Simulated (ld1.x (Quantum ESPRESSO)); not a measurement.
**Pseudopotential generation for thorium: RRKJ, LDA (PZ), fully relativistic.**

- Element: thorium (Th)
- Generator: ld1.x (Quantum ESPRESSO) 7.5
- Type: norm-conserving RRKJ (Kleinman–Bylander form)
- Functional: LDA (PZ)
- Relativity: fully relativistic
- Frozen core: [Xe] 4f14 5d10
- Valence charge: 12
- Reference configuration: 5f0 6s2 6p6 6d2 7s1 7p0 (charge +1)
- Partial waves: 6s (bound): rc 2.55 bohr; 6p (bound): rc 2.55 bohr; 5f (bound, empty): rc 1.55 bohr; 6d (bound): rc 2.80 bohr
- Local potential: the d channel
- Core correction: a·sin(br)/r model core inside 1.55 bohr

Open shells are filled in proportion to 2j + 1 (rel_dist='average').

Occupied shells without a wave of their own: 7s. They enter only through the test configuration that unscreens the potential, and ld1.x also counts them in the model core charge.

(1) Tests: 5f0 6s2 6p6 6d2 7s2 7p0; 5f0 6s2 6p6 6d2 7s0 7p0; 5f0 6s2 6p6 6d1 7s0 7p0; 5f1 6s2 6p6 6d1 7s1 7p0; 5f0 6s2 6p6 6d1 7s2 7p1; 5f0 6s2 6p6 6d2 7s0 7p1; 5f1 6s2 6p6 6d1 7s2 7p0. Which has the largest error in its energy relative to the reference configuration, and how large is it?

## Answers

(1) 5f0 6s2 6p6 6d1 7s0 7p0, with -1887 meV (all-electron minus pseudo) on +31.46 eV.

A Bessel basis up to 400 Ry misses an occupied level by 0.03 Ry, so cutoffs and ghosts were not judged. The potential misses its own reference levels by up to 1.0 eV. ld1.x takes every shell without a wave as core, so the model core holds the 7s electrons as well and exchange and correlation see them twice. This cancels in the reference configuration, but the file is broken for other ones, and its errors say nothing about a proper core correction.

Run time: the calculation behind this needed 3.3 s of wall time on one thread (processor not recorded).
